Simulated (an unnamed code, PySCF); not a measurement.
Al(Cl)2(OH)(MeCN) (C2H4AlCl2NO), SMILES CC#N.[OH][Al]([Cl])[Cl] (of its parts, which are bonded in the computed structure), neutral, multiplicity 1. Atoms are numbered in the order given.

```xyz
11

Al     0.5230     0.2108    -0.5613
Cl     1.0720     1.9062     0.5957
Cl     1.6651    -1.5315    -0.1431
O     -0.0314     0.4582    -2.1599
H      0.5479     0.7127    -2.8789
C     -3.4410    -0.9038     1.4412
C     -2.2028    -0.5500     0.7892
N     -1.2159    -0.2685     0.2716
H     -3.3630    -1.9203     1.8531
H     -4.2641    -0.8674     0.7132
H     -3.6436    -0.1945     2.2565
```
Charge 0, spin multiplicity 1.

Geometry optimised at PBE0-D3(BJ)/def2-SVP. The values are those of a single conformer.

Two levels are set side by side: PBE-D3(BJ)/def2-SVP (unnamed code) and PBE0-D3(BJ)/def2-SVP (unnamed code). Each level has its own optimised geometry; the coordinates shown are those of the second. Frequencies come from the Hessian of PySCF at each geometry. Differences are taken from unrounded values.

```tsv
quantity	PBE0-D3(BJ)
mean bond length (Å)	1.480
bond Al1–Cl2 (Å)	2.125
bond Al1–Cl3 (Å)	2.125
bond Al1–O4 (Å)	1.710
bond Al1–N8 (Å)	1.987
bond C6–C7 (Å)	1.443
bond C7–N8 (Å)	1.149
bond O4–H5 (Å)	0.958
bond C6–H9 (Å)	1.100
bond C6–H10 (Å)	1.099
bond C6–H11 (Å)	1.100
highest harmonic wavenumber (cm⁻¹)	3992
mean harmonic wavenumber (cm⁻¹)	1041
zero-point energy (kcal/mol)	40.20
```

What does PBE-D3(BJ) give, and how far is it from PBE0-D3(BJ)? (The exact figures need the calculation; the answer reports its results.)


| quantity | PBE-D3(BJ) | PBE-D3(BJ) minus PBE0-D3(BJ) |
|---|---|---|
| mean bond length (Å) | 1.490 | 0.011 |
| bond Al1–Cl2 (Å) | 2.138 | 0.013 |
| bond Al1–Cl3 (Å) | 2.138 | 0.013 |
| bond Al1–O4 (Å) | 1.727 | 0.017 |
| bond Al1–N8 (Å) | 1.996 | 0.009 |
| bond C6–C7 (Å) | 1.447 | 0.003 |
| bond C7–N8 (Å) | 1.163 | 0.014 |
| bond O4–H5 (Å) | 0.969 | 0.012 |
| bond C6–H9 (Å) | 1.108 | 0.009 |
| bond C6–H10 (Å) | 1.108 | 0.009 |
| bond C6–H11 (Å) | 1.108 | 0.009 |
| highest harmonic wavenumber (cm⁻¹) | 3819 | -173 |
| mean harmonic wavenumber (cm⁻¹) | 1005 | -36 |
| zero-point energy (kcal/mol) | 38.81 | -1.39 |

GGA bonds tend to be longer and softer than those of functionals with exact exchange. Differences between two approximate levels are no errors against the true value.
